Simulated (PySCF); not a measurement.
AlF2, charge +1, singlet, geometry from GFN2-xTB (such geometries of metal compounds can be far from the true shape). Base run: MP2/def2-SV(P) run with PySCF.

PySCF was given this input:
```python
from pyscf import gto, scf, mp

mol = gto.M(
    atom='''
Al    0.00000000    0.00000000    0.00000000
F     0.00000000    0.00000000    1.61313589
F    -0.00000000   -0.00000000   -1.61313589
''',
    basis='def2-sv(p)',
    charge=1,
    verbose=3,
)

mf = scf.RHF(mol)
mf.kernel()

pt = mp.MP2(mf)
pt.kernel()
print('E(MP2) = %.10f' % pt.e_tot)
```

The base run was repeated with changes; each row names its change, and settings that it needs were set with it.

| change | ΔE vs base (kcal/mol) | SCF-reference <S^2> | SCF cycles |
|---|---|---|---|
| base | 0.000 | 0.000 | 9 |
| charge = 2; multiplicity = 2 | 536.2 | 0.846 | 10 |
| charge = 2; multiplicity = 4 | 642.9 | 3.826 | 10 |
| charge = 0; multiplicity = 2 | -169.7 | 0.754 | 10 |
| reference = unrestricted | 0.000 | 0.000 | 10 |
| charge = 3; multiplicity = 1 | 1129.4 | 0.000 | 8 |
| charge = 1; multiplicity = 3 | 186.6 | 2.062 | 10 |
| charge = 1; multiplicity = 5 | 346.2 | 6.047 | 9 |

Open shells are given as the SCF converged; they aren't shown to be the lowest states, and a large step between rows can be another state.

All states are at the same geometry, so the differences are vertical. Another spin state of an ion may lie lower. Anions depend strongly on diffuse functions, and one that lies above the neutral species isn't bound at this level. A row whose <S^2> is well above S(S+1) is a mixture of spin states.
